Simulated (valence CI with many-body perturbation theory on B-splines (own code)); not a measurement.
Level structure of Lr XLI

Level of theory: configuration interaction combined with many-body perturbation theory (CI+MBPT): three valence electrons over a frozen Dirac-Fock core [Kr] 4d10 4f14, radial functions for each j: 11 s, 11 p, 10 d, 8 f, 5 g, 2 h, with the one-electron correlation potential Σ1 (screened to all orders), the two-electron term Σ2, the three-electron term Σ3, Breit, model QED; selected single and double excitations, second order for the rest, scaled by the run's own slope (own B-spline code, finite nucleus).

The last digits are not significant, and no measured levels were compared; by estimate large intervals hold to a few tenths of a per cent, small ones and those within an open d or f shell to about a per cent. The list stops below the first excitations out of the core.

Levels 1 to 7 of 7, with energies above the lowest level, (5s^2 5p1/2) J=1/2. "Leading %" is the weight of the configuration and term that name the level; weights of strongly mixed levels are sums over their largest components and can fall short. In the jj column 3d3/2^4 stands for four electrons in 3d with j = 3/2. Lifetimes count E1, E2, E3, M1 and M2 decay at the calculated energies, and are blank where another channel may lead or the interval is too uncertain; long ones can be off by a factor of two.

```csv
No.,Configuration,Term,J,E (eV),Leading %,Lifetime,Leading jj
1,5s2 5p,2P°,1/2,0.00,100,,5s^2 5p1/2 (100 %)
2,5s 5p2,4P,1/2,91.78,51,21.3 ps,5s 5p1/2^2 (99 %)
3,5s2 5p,2P°,3/2,154.63,100,19.0 ns,5s^2 5p3/2 (100 %)
4,5s 5p2,4P,3/2,235.83,89,50.6 ps,5s 5p1/2 5p3/2 (100 %)
5,5s 5p2,2D,5/2,242.50,63,48.4 ps,5s 5p1/2 5p3/2 (99 %)
6,5s 5p2,2D,3/2,250.79,60,853 fs,5s 5p1/2 5p3/2 (98 %)
7,5s 5p2,2P,1/2,251.49,69,557 fs,5s 5p1/2 5p3/2 (99 %)
```

The ionisation energy to 5s2 1S_0 of the next ion comes out as 1637.7 eV (NIST: 1620 ± 80 eV (theoretical)). All 7 levels together are meant to be complete up to 291.21 eV.

The run behind this took 95 s of wall time on one thread of Arm Neoverse V1. The host was shared with other jobs.
